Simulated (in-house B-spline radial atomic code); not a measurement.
**Solving the quasi-particle equation for 7s up of Fl IX (Fl8+)**

Configuration [Rn] 5f14 6d5 7s1, highest spin, start Hartree-Fock; correlation leaves out the 14 deepest shells, empty levels kept to 3240 hartree. Computed with a B-spline radial code for spherical atoms: all electrons, scalar-relativistic (spin-free one-electron X2C), finite nucleus, each spin shell either full or empty, empty states to l = 9 with an (l + 1/2)⁻⁴ tail; G0W0 by contour deformation at full frequency.

The configuration is carried over from the isoelectronic series.

At the mean-field level ε = -111.742 eV the matrix elements are Σx = -27.721 eV, v_xc = -27.721 eV and Σc(ε) = -1.761 eV, and the slope of the correlation self-energy is dΣc/dω = -0.0154. The quasi-particle energy solves E = ε + Σx − v_xc + Σc(E).

(1) What does the linearised equation give?

(2) How does that compare with the full solution and with static screening?

Results:

(1) Z = 1/(1 − dΣc/dω) = 1/1.0154 = 0.9848. The first-order shift is Σx − v_xc + Σc(ε) = -27.721 − (-27.721) + (-1.761) = -1.761 eV, so E ≈ ε + Z × shift = -111.742 + 0.9848 × (-1.761) = -113.476 eV.

(2) Solving the equation at full frequency dependence gives E = -113.476 eV, where Σc = -1.734 eV and the weight is 0.985; the linearised value is off by 0 meV. Leaving Z out would give -113.503 eV. Static COHSEX puts -3.333 eV in place of Σc and gives -115.075 eV, 1.60 eV deeper.

Time and hardware: the calculation behind this took 3.2 s on one thread of Arm Neoverse N1. The host was shared, so the time is rough.
